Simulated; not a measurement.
Exchange energies: the exact (Fock) value of the Kohn-Sham orbitals and density-functional approximations, as 100 (|E| - |E exact|)/|E exact|, negative where the magnitude is too small. Species: Ra27+ [Kr] 4d10 4f14 5s1; Li [He] 2s1; Po19+ [Kr] 4d10 4f14 5s2 5p3. Method: non-relativistic Kohn-Sham, exchange-only LDA, spin-polarised, spherical densities, point nucleus; computed with a radial shooting solver on a logarithmic mesh with Libxc functionals. Every spin shell is full or empty, so the densities are truly spherical. Functionals are evaluated on that one density, not self-consistently.

functional	Ra27+	Li	Po19+
exact (hartree)	-376.078	-1.74060	-357.941
LDA	-3.95	-13.51	-3.85
PBE	-0.44	-1.09	-0.35
PBEsol	-1.90	-5.52	-1.81
revPBE	-0.33	+0.30	-0.25
RPBE	-0.29	+0.61	-0.21
PW91	-0.07	-0.76	+0.03
PW86	-0.49	+0.71	-0.39
OPTX	+1.91	+0.07	+1.94
AM05	-3.69	-10.46	-3.62
SOGGA	-1.91	-5.70	-1.82
revTPSS	-0.99	+0.35	-0.91
r2SCAN	-0.28	+0.14	-0.21
Tao-Mo	-0.94	+0.64	-0.85
MVS	-0.03	+0.13	+0.04

Cost: 3 timed runs behind this took 0.1 to 0.33 s of wall time each, on one thread (processor not recorded).
